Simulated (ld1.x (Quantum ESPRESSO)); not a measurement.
Scattering properties, PAW potential for Cd (Z = 48)

* Element: cadmium (Cd)
* Generator: ld1.x (Quantum ESPRESSO) 7.5
* Type: PAW
* Functional: PBEsol
* Relativity: fully relativistic
* Frozen core: [Kr]
* Valence charge: 12
* Reference configuration: 4d10 5s1.5 5p0 (charge +0.5)
* Partial waves: 5s (bound): rcut 2.20, rcutus 2.45 bohr; 5s channel at 0.3 Ry: rcut 2.20, rcutus 2.45 bohr; 5p (bound, empty): rcut 2.00, rcutus 2.50 bohr; 5p channel at 1.55 Ry: rcut 2.00, rcutus 2.50 bohr; 4d (bound): rcut 1.10, rcutus 1.25 bohr; 4d channel at -0.7 Ry: rcut 1.10, rcutus 1.25 bohr
* Local potential: all-electron potential smoothed inside 1.75 bohr (lloc = -2)
* Core correction: Bessel-smoothed model core inside 0.65 bohr
* Augmentation charge: PSQ, inside the norm-conserving radii

Open shells are filled in proportion to 2j + 1 (rel_dist='average').

The phase is arctan(r·u′/u) with u = r·R(r), unwrapped; energies in Ry, scanned from -3 to 5 Ry. A pole is an energy at which the radial function vanishes at the test radius. The pseudo phase is shifted by a multiple of π to meet the all-electron one at the reference energy, and phase errors are pseudo minus all-electron; the curves can meet again beyond the range given. Levels narrower than the energy grid can be missing from the lists of poles.

| channel | radius (bohr) | reference energy (Ry) | poles, all-electron | poles, pseudo | unbroken range about the reference energy with phases within 0.05 rad | phase error 1 Ry above the reference energy (rad) |
| --- | --- | --- | --- | --- | --- | --- |
| s | 2.71 | -0.68 | 0.89 | 0.89, 3.60 | below 3.0 | -0.000 |
| p1/2 | 2.71 | -0.31 | 1.94 | 1.94 | below 4.2 | -0.000 |
| p3/2 | 2.71 | -0.29 | 2.12 | 2.12 | below 4.1 | -0.000 |
| d3/2 | 2.71 | -1.20 | -1.08, 4.21 | -1.08, 4.21 | the whole range | -0.000 |
| d5/2 | 2.71 | -1.15 | -1.02, 4.26 | -1.02, 4.27 | the whole range | -0.000 |

The ghost test of this file was not conclusive.

Phases in the d5/2 channel:

```json
{"E (Ry)": "-3.00", "all-electron": "1.347", "pseudo": "1.347"}
{"E (Ry)": "-2.76", "all-electron": "1.335", "pseudo": "1.335"}
{"E (Ry)": "-2.52", "all-electron": "1.320", "pseudo": "1.320"}
{"E (Ry)": "-2.28", "all-electron": "1.301", "pseudo": "1.301"}
{"E (Ry)": "-2.04", "all-electron": "1.275", "pseudo": "1.275"}
{"E (Ry)": "-1.80", "all-electron": "1.232", "pseudo": "1.232"}
{"E (Ry)": "-1.56", "all-electron": "1.141", "pseudo": "1.141"}
{"E (Ry)": "-1.32", "all-electron": "0.677", "pseudo": "0.677"}
{"E (Ry)": "-1.08", "all-electron": "-1.471", "pseudo": "-1.471"}
{"E (Ry)": "-0.84", "all-electron": "-1.708", "pseudo": "-1.708"}
{"E (Ry)": "-0.60", "all-electron": "-1.788", "pseudo": "-1.788"}
{"E (Ry)": "-0.36", "all-electron": "-1.842", "pseudo": "-1.842"}
{"E (Ry)": "-0.12", "all-electron": "-1.893", "pseudo": "-1.893"}
{"E (Ry)": "0.12", "all-electron": "-1.950", "pseudo": "-1.950"}
{"E (Ry)": "0.36", "all-electron": "-2.022", "pseudo": "-2.022"}
{"E (Ry)": "0.60", "all-electron": "-2.121", "pseudo": "-2.121"}
{"E (Ry)": "0.84", "all-electron": "-2.273", "pseudo": "-2.273"}
{"E (Ry)": "1.08", "all-electron": "-2.524", "pseudo": "-2.524"}
{"E (Ry)": "1.32", "all-electron": "-2.942", "pseudo": "-2.942"}
{"E (Ry)": "1.56", "all-electron": "-3.486", "pseudo": "-3.485"}
{"E (Ry)": "1.80", "all-electron": "-3.921", "pseudo": "-3.921"}
{"E (Ry)": "2.04", "all-electron": "-4.184", "pseudo": "-4.184"}
{"E (Ry)": "2.28", "all-electron": "-4.341", "pseudo": "-4.341"}
{"E (Ry)": "2.52", "all-electron": "-4.442", "pseudo": "-4.442"}
{"E (Ry)": "2.76", "all-electron": "-4.512", "pseudo": "-4.512"}
{"E (Ry)": "3.00", "all-electron": "-4.563", "pseudo": "-4.563"}
{"E (Ry)": "3.24", "all-electron": "-4.603", "pseudo": "-4.603"}
{"E (Ry)": "3.48", "all-electron": "-4.636", "pseudo": "-4.635"}
{"E (Ry)": "3.72", "all-electron": "-4.662", "pseudo": "-4.662"}
{"E (Ry)": "3.96", "all-electron": "-4.686", "pseudo": "-4.686"}
{"E (Ry)": "4.20", "all-electron": "-4.707", "pseudo": "-4.707"}
{"E (Ry)": "4.44", "all-electron": "-4.726", "pseudo": "-4.726"}
{"E (Ry)": "4.68", "all-electron": "-4.745", "pseudo": "-4.744"}
{"E (Ry)": "4.92", "all-electron": "-4.763", "pseudo": "-4.762"}
```

The run behind this needed 2.1 s on one thread (processor not recorded).
